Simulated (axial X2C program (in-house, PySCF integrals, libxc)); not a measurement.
**Worked dissociation energy of TsO: B3LYP, spin-free**

All values were computed with an in-house all-electron X2C program for linear molecules (integrals from PySCF). Spin-free means the one-electron spin-free X2C Hamiltonian. Basis: Ts dyall-v2z [12s14p10d6f], O dyall-v2z [5s5p1d] (cores contracted in-house); Gaussian nuclei, density fitting, unrestricted open shells. Masses: Ts 294 u (mass number), O 15.995 u.

Molecular state: M_S = 1/2, Λ = 1 (beyond evenly filled blocks: π+α, π+β, π-α).

| Property | Result |
| --- | --- |
| E(Ts) (2M_S = 1, M_L = 1) | -53051.081413 hartree |
| E(O) (2M_S = 2, M_L = 0) | -75.149053 hartree |
| E(TsO) at Re | -53126.297229 hartree |
| ωe | 555.2 cm⁻¹ |
| ωexe | 3.18 cm⁻¹ |

(1) Work out De and D0.

The state is a single determinant with fixed occupations, the lowest that a limited PBE0 search found. De is counted from the lowest determinant-based energies of the atoms at the same level, without counterpoise correction. The functionals have no current-density term, which raises determinants with orbital currents, atoms included. The determinant is spin-polarised beyond a pure state at some levels (its spin-free form has ⟨S²⟩ too high), which makes Re and μ there less reliable. Spin–orbit coupling changes these values markedly for this molecule (Re by over 0.02 Å or De by over 0.25 eV), so the spin-free numbers are a model. Spin-free De lacks the spin–orbit lowering of the heavy p-block atom, a tenth of an eV or more for 4p and 5p, up to an eV for 6p and one to two eV for 7p atoms, less what an open-shell molecule gains itself.

Each atomic determinant is the lowest at this level and need not be a pure term. Totals compare only within one Hamiltonian and basis.

Results:

(1) De = -53051.081413 + (-75.149053) − (-53126.297229) = 0.06676 hartree = 1.817 eV. The zero-point energy is ωe/2 − ωexe/4 = 277 cm⁻¹ = 0.034 eV, so D0 = 1.782 eV.

Timing: a run of the calculation behind this (2 atoms in its input) took 7.3 s (wall time) on one thread of Intel Xeon at 2.3 GHz. The host was shared, so the time is rough.
